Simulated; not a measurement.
Reactions of `[SiH3]NC[SiH2]Cl`.

Program: an electronic-structure code. Geometries: PBE0-D4/def2-TZVP. ΔE: electronic, gas phase. CCSD(T)/CBS adds triple-zeta CCSD(T) − MP2 to the extrapolated MP2 energy (def2 sets, frozen cores). This one scheme is used for every species. DFT in def2-TZVPP. For Br, Sc outer-core shells are correlated without core-valence functions, which leaves a few kJ/mol of doubt a bond. Scalar relativity is left out up to krypton. Each species was taken in one conformer, which may not be the lowest.

```
                                                                            reaction  B2PLYP (kJ/mol)  ωB97X-V (kJ/mol)  CCSD(T)/CBS(def2) (kJ/mol)
             `[SiH3]NC[SiH2]Cl` + `CB[SiH](C)F` → `C[SiH](F)B[SiH3]` + `CNC[SiH2]Cl`              139               130                         135
`[SiH3]NC[SiH2]Cl` + `[OH][Sc]([OH])[OH]` → `[OH][Sc]([OH])[O][SiH3]` + `NC[SiH2]Cl`              -73               -70                         -73
`[SiH3]NC[SiH2]Cl` + `[OH][Al]([Cl])[Br]` → `[SiH3][O][Al]([Cl])[Br]` + `NC[SiH2]Cl`              -66               -64                         -64
                                 `[SiH3]NC[SiH2]Cl` + CH₄ → `C[SiH2]Cl` + `CN[SiH3]`               -7                -7                          -6
                                             `[SiH3]NC[SiH2]Cl` → `C[SiH2]N[SiH2]Cl`             -166              -162                        -169
                                            `[SiH3]NC[SiH2]Cl` → `CN[SiH]([SiH3])Cl`              -23               -27                         -26
                                   `[SiH3]NC[SiH2]Cl` + H₂ → `C[SiH2]Cl` + `N[SiH3]`             -120              -113                        -114
                                             `[SiH3]NC[SiH2]Cl` → `N[SiH2]C[SiH2]Cl`              -99               -99                        -105
                                 `[SiH3]NC[SiH2]Cl` + H₂O → `OCN[SiH3]` + `[SiH3]Cl`               45                44                          56
                                           `[SiH3]NC[SiH2]Cl` → `CN([SiH3])[SiH2]Cl`              -78               -77                         -81
```

Largest T1 diagnostic: 0.016, for `[OH][Sc]([OH])[OH]`.

Wall times of runs on species here (2 to 13 atoms): PBE0-D4/def2-TZVPP single point (21 runs), 0.05 to 6 s each; wB97X-V/def2-TZVPP single point (21 runs), 0.15 to 15 s each; PBE0-D4/def2-TZVP relaxation (21 runs), 0.15 s to 2.1 min each; CCSD(T)/def2-TZVPP single point (21 runs), 0.1 s to 6.4 min each; PBE0-D4/def2-TZVP vibrational analysis (18 runs), 0.15 s to 6.6 min each. They ran on 2 to 4 threads of various AMD EPYC, Arm Neoverse and Intel Xeon processors (where recorded). Some hosts were shared, and the program was a development build.
